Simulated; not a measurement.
Species: Ts I. Configuration: [Rn] 5f14 6d10 7s2 7p5 (a chosen configuration; the ground configuration is not known). Method: Dirac Kohn-Sham, BP86, spin-unpolarised, spherical densities, finite nucleus; open shells fill j = l - 1/2 first; Fermi nuclear charge, rms radius 6.13 fm (estimated from 0.836 A^(1/3) + 0.57 fm); computed with a radial shooting solver on a logarithmic mesh with Libxc functionals.

Spin-orbit splittings of the eigenvalues, e(l+1/2) - e(l-1/2), with zeta = 2 splitting/(2l+1) and mean radii in bohr:

shell  occ.  splitting (eV)  zeta (eV)  <r> j=l-1/2  <r> j=l+1/2
2p        6           14030       9354      0.02800      0.04237
3p        6            3419       2279      0.09028       0.1159
3d       10           547.8      219.1      0.09851       0.1053
4p        6           988.7      659.1       0.2060       0.2522
4d       10           151.1      60.42       0.2430       0.2548
4f       14           45.09      12.88       0.2337       0.2392
5p        6           292.4      194.9       0.4190       0.5071
5d       10           39.91      15.96       0.5307       0.5555
5f       14           9.146      2.613       0.6200       0.6344
6p        6           68.35      45.57       0.8673        1.081
6d       10           6.232      2.493        1.310        1.398
7p        5           7.557      5.038        2.220        3.176

Cost: the calculation behind this needed 0.25 s on one thread of Intel Xeon Platinum 8488C. The host was shared, so the time is rough.
